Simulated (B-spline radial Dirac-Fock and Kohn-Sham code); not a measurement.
Ionisation of each subshell: Mt³⁴⁺

System: Mt³⁴⁺, configuration [Xe] 4f14 5d7 (predicted ground configuration); nuclear rms radius 6.0196 fm (A = 277).

Calculated with an atomic code on a B-spline grid, using relaxed Dirac-Fock hole states (ΔSCF) with Breit and QED corrections and a finite nucleus. Correlation energy is missing from these numbers. Energies are counted from the vacuum level. Subshells whose hole state is unreliable or did not converge are left out.

All terms are in eV, carry their sign (relaxation lowers the binding energy) and add up to the binding energy; ⟨r⟩ is the mean radius of the orbital in the initial state.

| subshell | −ε (Koopmans) | relaxation | Breit | self-energy | vacuum polarisation | binding energy | ⟨r⟩ (bohr) |
| --- | --- | --- | --- | --- | --- | --- | --- |
| K | 179866.8 | -108.65 | -888.93 | -714.34 | 237.26 | 178392.1 | 0.010 |
| L1 | 37131.5 | -57.66 | -122.84 | -133.71 | 44.53 | 36861.8 | 0.042 |
| L2 | 36081.4 | -65.33 | -204.57 | -26.54 | 9.99 | 35795.0 | 0.033 |
| L3 | 26779.3 | -54.27 | -91.10 | -12.05 | -1.18 | 26620.7 | 0.046 |
| M1 | 10743.3 | -27.50 | -26.69 | -31.08 | 10.74 | 10668.7 | 0.112 |
| M2 | 10249.6 | -29.64 | -44.10 | -7.04 | 2.70 | 10171.5 | 0.104 |
| M3 | 7994.2 | -24.02 | -18.63 | -3.53 | -0.38 | 7947.7 | 0.127 |
| M5 | 6842.4 | -26.59 | -12.19 | 0.67 | -0.39 | 6803.9 | 0.114 |
| N1 | 3796.9 | -8.66 | -7.27 | -8.89 | 3.10 | 3775.2 | 0.240 |
| N2 | 3559.2 | -9.06 | -11.88 | -1.87 | 0.77 | 3537.2 | 0.235 |
| N3 | 2909.7 | -6.67 | -4.47 | -0.92 | -0.14 | 2897.5 | 0.275 |
| N5 | 2432.1 | -6.73 | -2.40 | 0.25 | -0.13 | 2423.1 | 0.278 |
| N6 | 1951.4 | -7.99 | -1.08 | 0.52 | -0.11 | 1942.7 | 0.257 |
| N7 | 1919.6 | -7.65 | -0.36 | 0.40 | -0.10 | 1911.9 | 0.262 |
| O1 | 1670.9 | -1.47 | -2.34 | -2.80 | 0.98 | 1665.3 | 0.464 |
| O2 | 1559.4 | -1.50 | -3.64 | -0.56 | 0.24 | 1554.0 | 0.469 |
| O3 | 1355.3 | -1.03 | -1.35 | -0.27 | -0.05 | 1352.6 | 0.533 |
| O4,5 | 1168.8 | -0.92 | -0.83 | 0.12 | -0.04 | 1167.2 | 0.565 |

For the deepest level, K (1s), the Breit terms make up -0.498 % of the binding energy, QED -0.267 % and orbital relaxation -0.061 %.

Going to the tabulated ground configuration of the next ion removes an electron from O4,5 (5d), computed at 1167.2 eV. NIST lists 1154 ± 5 eV as the ionisation energy of this species (theoretical), -13.15 eV from the computed value. Where a p, d or f shell is open in either ion the computed value averages over both j values and all terms, while the table refers to the lowest levels; that difference holds spin-orbit splitting (largest in heavy or highly charged ions), term energies where several electrons share open shells, and correlation, and it can reach 10 % or more.
